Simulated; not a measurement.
C₁₂H₈BrI⁻ (relaxed from a model of dibenziodolium bromide, whose bonding it doesn't keep). Charge -1, multiplicity 2. Geometry PBE-D4/def2-SVP; atoms count from 1.

```csv
atom,x (Å),y (Å),z (Å)
Br1,-2.1918,0.6716,2.1902
C2,-1.1886,1.3075,-3.1260
C3,-2.1250,0.6962,-2.2708
C4,-1.7167,0.2024,-1.0245
C5,-0.3596,0.2968,-0.6178
C6,0.5710,0.8888,-1.4977
C7,0.1561,1.4103,-2.7266
I8,3.0545,2.0009,-0.7822
C9,-0.5436,-0.2863,1.9084
C10,-0.0117,-0.9038,3.0536
C11,1.2276,-1.5532,2.9849
C12,1.9332,-1.5597,1.7711
C13,1.3879,-0.9408,0.6438
C14,0.1201,-0.3025,0.6585
H15,-1.5104,1.6949,-4.1093
H16,-3.1794,0.5998,-2.5774
H17,-2.4548,-0.2910,-0.3729
H18,0.8945,1.9004,-3.3858
H19,-0.5703,-0.8525,3.9994
H20,1.6432,-2.0332,3.8850
H21,2.9228,-2.0377,1.7029
H22,1.9411,-0.9088,-0.3066
```

In the def2 sets I takes a core potential; there is no spin–orbit coupling.

Question: Estimate the Mulliken populations from the PBE0/def2-SVP orbitals of the program.

Answer: 
| atom | charge (e) | spin (α − β) |
| --- | --- | --- |
| Br1 | -0.08 | 0.00 |
| C2 | -0.03 | 0.04 |
| C3 | -0.06 | -0.03 |
| C4 | 0.00 | 0.04 |
| C5 | -0.10 | -0.05 |
| C6 | -0.03 | 0.68 |
| C7 | -0.06 | -0.06 |
| I8 | -0.62 | 0.33 |
| C9 | -0.09 | -0.01 |
| C10 | 0.00 | 0.00 |
| C11 | -0.03 | 0.00 |
| C12 | -0.01 | 0.00 |
| C13 | 0.00 | 0.00 |
| C14 | 0.05 | 0.02 |
| H15 | -0.01 | 0.01 |
| H16 | -0.01 | 0.00 |
| H17 | 0.00 | 0.01 |
| H18 | 0.01 | 0.02 |
| H19 | 0.00 | 0.00 |
| H20 | 0.00 | 0.00 |
| H21 | 0.01 | 0.00 |
| H22 | 0.05 | 0.00 |
Mulliken values depend strongly on the basis.

Question: Where does the spin sit?

Answer: Summed by element: Br 0.00, C 0.63, I 0.33, H 0.04, of 1 unpaired in all. Largest on single atoms: C6 0.68, I8 0.33, C7 -0.06.

Question: And the Mayer bond orders between heavy atoms (over 0.3)?

Answer: Br1–C9 0.98 (1.93 Å); C2–C3 1.37 (1.41 Å); C2–C7 1.39 (1.41 Å); C3–C4 1.43 (1.40 Å); C4–C5 1.36 (1.42 Å); C5–C6 1.40 (1.41 Å); C5–C14 1.01 (1.49 Å); C6–C7 1.42 (1.40 Å); C6–I8 0.39 (2.81 Å); C9–C10 1.39 (1.41 Å); C9–C14 1.42 (1.42 Å); C10–C11 1.41 (1.40 Å); C11–C12 1.36 (1.40 Å); C12–C13 1.40 (1.40 Å); C13–C14 1.39 (1.42 Å).
